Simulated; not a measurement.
Cost against result

The pair of C2H4 (SMILES C=C, atoms 1–6) and SiH3F (SMILES [SiH3]F, atoms 7–11), both closed shells, in one local arrangement (a lower one may exist), relaxed at PBE0-D4/def2-TZVP:

C1  (0.857, 0.270, -1.626)
C2  (-0.452, 0.071, -1.645)
H3  (1.280, 1.265, -1.540)
H4  (1.559, -0.554, -1.696)
H5  (-0.877, -0.923, -1.728)
H6  (-1.155, 0.893, -1.570)
Si7  (-0.203, -0.202, 1.969)
F8  (-1.662, -0.252, 1.312)
H9  (0.420, 1.106, 1.661)
H10  (0.606, -1.318, 1.428)
H11  (-0.373, -0.356, 3.435)
(Å)

Interaction energies are counterpoise-corrected; the time is that of the whole pair.

Computed with an electronic-structure code (basis: as named in each row); correlated methods freeze the cores. B3LYP uses VWN-RPA correlation. Extrapolation: Hartree–Fock as exp(−7.88 √X), correlation as X^−2.97.

Times are rough, for one single point on 4 threads of a shared host (Arm Neoverse V1).

The estimate by CCSD(T) at an estimated basis limit (MP2 extrapolated from triple and quadruple zeta, plus CCSD(T) − MP2 in triple zeta) is -6.6 kJ/mol.

```csv
method,basis,time (s),interaction energy (kJ/mol),method less estimate
HF,STO-3G,under 1,3.0,9.5
PBE-D4,STO-3G,under 1,-4.8,1.8
SPW92,def2-SVP,under 1,-9.7,-3.2
PBE-D4,def2-SVP,under 1,-7.9,-1.3
B3LYP-D4,6-31G,under 1,-7.5,-1.0
PBE0-D4,def2-SVP,under 1,-7.7,-1.1
PBE-D4,def2-TZVPPD,2,-8.1,-1.5
revPBE-D4,def2-TZVPPD,2,-7.5,-0.9
CCSD(T),def2-SVP,3,-1.3,5.3
BLYP-D4,def2-TZVPPD,3,-6.9,-0.4
HSE06-D4,def2-TZVPPD,3,-7.7,-1.2
wB97M-V,def2-SVP,3,-6.5,0.0
PBE0-D4,def2-TZVPPD,3,-7.8,-1.3
B3LYP-D4,def2-TZVPPD,3,-7.5,-0.9
r2SCAN-D4,def2-TZVPPD,4,-7.7,-1.1
B2PLYP,def2-TZVPPD,6,-1.6,4.9
wB97X-V,def2-TZVPPD,8,-7.1,-0.5
wB97M-V,def2-TZVPPD,9,-7.2,-0.7
B97M-V,def2-TZVPPD,10,-7.1,-0.5
MP2,def2-QZVPPD,26,-6.4,0.2
CCSD(T),def2-TZVPPD,180,-5.6,1.0
```

No T1 diagnostic of these runs exceeds 0.012.
